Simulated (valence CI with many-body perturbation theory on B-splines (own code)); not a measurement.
## Energy levels of Lv76+

Level of theory: relativistic CI+MBPT: four valence electrons over a frozen Dirac-Fock core [Kr], radial functions for each j: 7 s, 7 p, 8 d, 6 f, 4 g, 1 h, with the one-electron correlation potential Σ1, the two-electron term Σ2, the three-electron term Σ3, Breit, model QED; selected CI, second order for the rest, scaled by the run's own slope (own B-spline code, finite nucleus).

The last digits are not significant, and no measured levels were compared; by estimate large intervals hold to a few tenths of a per cent, small ones and those within an open d or f shell to about a per cent. Excitations out of the core, of the other parity, are not computed and may begin above about 268 eV (a cautious bound); beyond it only levels of the ground parity were kept, without lifetimes. The start configuration was taken from a lighter ion of the sequence.

Levels 1 to 19 of 19, with energies above the lowest level, (4d3/2^4) J=0. "Leading %" is the weight of the configuration and term that name the level; weights of strongly mixed levels are sums over their largest components and can fall short. In the jj column 3d3/2^4 stands for four electrons in 3d with j = 3/2.

```csv
No.,Configuration,Term,J,E (eV),Leading %,g,Leading jj,Second component
1,4d⁴,³P,0,0.00,62,,4d3/2^4 (100 %),21 % 4d⁴ ⁵D
2,4d⁴,⁵D,1,182.04,51,1.488,4d3/2^3 4d5/2 (100 %),49 % 4d⁴ ³P
3,4d⁴,¹G,4,191.09,28,1.040,4d3/2^3 4d5/2 (100 %),27 % 4d⁴ ³F
4,4d⁴,¹D,2,194.31,23,1.157,4d3/2^3 4d5/2 (100 %),21 % 4d⁴ ³D
5,4d⁴,³F,3,196.28,33,1.076,4d3/2^3 4d5/2 (100 %),20 % 4d⁴ ³G
6,4d⁴,⁵D,2,369.84,63,1.362,4d3/2^2 4d5/2^2 (100 %),16 % 4d⁴ ³P
7,4d⁴,⁵D,0,370.70,68,,4d3/2^2 4d5/2^2 (100 %),26 % 4d⁴ ¹S
8,4d⁴,³H,4,373.15,41,1.120,4d3/2^2 4d5/2^2 (100 %),29 % 4d⁴ ⁵D
9,4d⁴,⁵D,3,374.44,46,1.194,4d3/2^2 4d5/2^2 (100 %),24 % 4d⁴ ³G
10,4d⁴,³H,5,376.92,65,1.078,4d3/2^2 4d5/2^2 (100 %),35 % 4d⁴ ³G
11,4d⁴,¹I,6,379.39,58,1.055,4d3/2^2 4d5/2^2 (100 %),42 % 4d⁴ ³H
12,4d⁴,³D,1,381.39,48,1.002,4d3/2^2 4d5/2^2 (100 %),36 % 4d⁴ ³P
13,4d⁴,³F,3,382.47,45,1.022,4d3/2^2 4d5/2^2 (100 %),27 % 4d⁴ ³G
14,4d⁴,³G,4,383.90,48,1.028,4d3/2^2 4d5/2^2 (100 %),43 % 4d⁴ ¹G
15,4d⁴,³F,2,385.11,35,1.055,4d3/2^2 4d5/2^2 (100 %),30 % 4d⁴ ³P
16,4d⁴,³F,2,394.28,57,0.939,4d3/2^2 4d5/2^2 (100 %),26 % 4d⁴ ³P
17,4d⁴,³F,4,397.96,63,1.159,4d3/2^2 4d5/2^2 (100 %),32 % 4d⁴ ¹G
18,4d⁴,¹D,2,408.35,58,1.062,4d3/2^2 4d5/2^2 (99 %),20 % 4d⁴ ³P
19,4d⁴,¹S,0,421.76,65,,4d3/2^2 4d5/2^2 (99 %),35 % 4d⁴ ³P
```

The ionisation energy to 4d³ ²D3/2 of the next ion comes out as 6187 eV. All 19 levels together are meant to be complete up to 267.51 eV.

Cost: the run behind this took 36 s of wall time on one thread of Intel Xeon at 2.3 GHz. The host was shared with other jobs, which can slow a run.
